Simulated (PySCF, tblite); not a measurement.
Isomers of C6H10ClFO. Calculated harmonic vibrations of the isolated species, GFN2-xTB (tblite), most abundant isotopes, no scaling. Against measured fundamentals such values can be off by several per cent, at times by over 20. One conformer each.

Electronic energies: PBE0/pcSseg-1 single points on the GFN2-xTB geometries (PySCF, gas phase).

```csv
SMILES,"electronic energy, lowest = 0 (kJ/mol)"
CC(C)[C@@](C)(F)C(=O)Cl,0.0
CC(C)[C@H](F)CC(=O)Cl,1.3
CC[C@@](C)(CF)C(=O)Cl,6.1
```

Question: How do GFN2-xTB zero-point energies change the relative energies?

Answer: 
| SMILES | ZPE (kJ/mol) | of it from modes above 1550 cm⁻¹ | electronic (kJ/mol) | with ZPE, lowest = 0 (kJ/mol) | lowest mode (cm⁻¹) | rings |
| --- | --- | --- | --- | --- | --- | --- |
| CC(C)[C@@](C)(F)C(=O)Cl | 393.8 | 192.4 | 0.0 | 0.0 | 44 | 0 |
| CC(C)[C@H](F)CC(=O)Cl | 395.0 | 190.9 | 1.3 | 2.5 | 32 | 0 |
| CC[C@@](C)(CF)C(=O)Cl | 395.0 | 191.6 | 6.1 | 7.4 | 45 | 0 |

The zero-point energies span 1.2 kJ/mol, from `CC(C)[C@@](C)(F)C(=O)Cl` to `CC[C@@](C)(CF)C(=O)Cl`. The order is unchanged.

Question: And how do the electronic energies of GFN2-xTB itself compare?

Answer: `CC(C)[C@@](C)(F)C(=O)Cl` 6.3; `CC(C)[C@H](F)CC(=O)Cl` 0.0; `CC[C@@](C)(CF)C(=O)Cl` 1.9 kJ/mol, lowest = 0. Against the energies above, taken from the same isomer `CC(C)[C@@](C)(F)C(=O)Cl`, the largest difference is 10.5 kJ/mol.

Question: What do entropy and thermal enthalpy add at 298.15 K and 1 bar (rigid rotor, harmonic oscillator, one conformer each)?

Answer: 
```
                 SMILES  point group  symmetry number  S (J/(mol K))  H − H(0) (kJ/mol)  ZPE + H − H(0) − TS (kJ/mol)
CC(C)[C@@](C)(F)C(=O)Cl           C1                1          421.5              30.61                         298.7
  CC(C)[C@H](F)CC(=O)Cl           C1                1          429.7              30.24                         297.1
  CC[C@@](C)(CF)C(=O)Cl           C1                1          429.8              30.83                         297.7
```

Wall time of the runs with 19 atoms in the input: PBE0/pcSseg-1 NMR shielding in PySCF (3 runs), 33 to 76 s each. They ran on one thread of Arm Neoverse N1 or Intel Xeon Platinum 8559C. Each time covers all that its run computed. The hosts were shared with other jobs.
